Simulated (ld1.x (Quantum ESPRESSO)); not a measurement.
# Logarithmic derivatives: neptunium, RRKJ

| Quantity | Value |
| --- | --- |
| Element | Np |
| Generator | ld1.x (Quantum ESPRESSO) 7.5 |
| Type | norm-conserving RRKJ (Kleinman–Bylander form) |
| Functional | LDA (PZ) |
| Relativity | scalar-relativistic |
| Frozen core | [Xe] 4f14 5d10 |
| Valence charge | 15 |
| Reference configuration | 5f4 6s2 6p6 6d1 7s2 7p0 |
| Partial waves | 6s (bound): rc 2.40 bohr; 6p (bound): rc 2.20 bohr; 5f (bound): rc 1.00 bohr; 6d (bound): rc 3.90 bohr |
| Local potential | the d channel |
| Core correction | none |
| rho0 | 0.02 |

Occupied shells without a wave of their own: 7s. They enter only through the test configuration that unscreens the potential.

The phase is arctan(r·u′/u) with u = r·R(r), unwrapped; energies in Ry, scanned from -6 to 5 Ry. A pole is an energy at which the radial function vanishes at the test radius. The pseudo phase is shifted by a multiple of π to meet the all-electron one at the reference energy, and phase errors are pseudo minus all-electron; the curves can meet again beyond the range given. Levels narrower than the energy grid can be missing from the lists of poles.

```csv
channel,radius (bohr),reference energy (Ry),"poles, all-electron","poles, pseudo",unbroken range about the reference energy with phases within 0.05 rad,phase error 1 Ry above the reference energy (rad)
s,4.26,-3.69,"0.26, 3.67","-0.01, 2.14",below -0.8,+0.000
p,4.26,-1.77,"-1.76, 1.12, 4.88","-1.76, 1.05, 4.28",below 0.0,-0.000
d,4.26,-0.18,"0.05, 2.57","0.05, 2.52",below 3.6,+0.006
f,4.26,-0.32,"-0.31, 1.75, 4.81","-0.31, 1.82",below 0.6,+0.069
```

The potential misses its own reference levels by up to 1.0 eV.

Phases in the s channel:

| E (Ry) | all-electron | pseudo |
| --- | --- | --- |
| -6.00 | 1.471 | 1.471 |
| -5.48 | 1.466 | 1.466 |
| -4.96 | 1.460 | 1.460 |
| -4.44 | 1.452 | 1.452 |
| -3.92 | 1.443 | 1.443 |
| -3.40 | 1.433 | 1.433 |
| -2.88 | 1.418 | 1.419 |
| -2.36 | 1.398 | 1.398 |
| -1.84 | 1.365 | 1.365 |
| -1.32 | 1.301 | 1.299 |
| -0.80 | 1.096 | 1.057 |
| -0.28 | -0.991 | -1.312 |
| 0.24 | -1.564 | -1.685 |
| 0.76 | -1.709 | -2.010 |
| 1.28 | -1.918 | -4.249 |
| 1.80 | -3.376 | -4.634 |
| 2.32 | -4.460 | -4.747 |
| 2.84 | -4.617 | -4.864 |
| 3.36 | -4.684 | -5.389 |
| 3.88 | -4.730 | -7.551 |
| 4.40 | -4.774 | -7.749 |
| 4.92 | -4.833 | -7.814 |

The run behind this needed 3.8 s of wall time on one thread (processor not recorded).
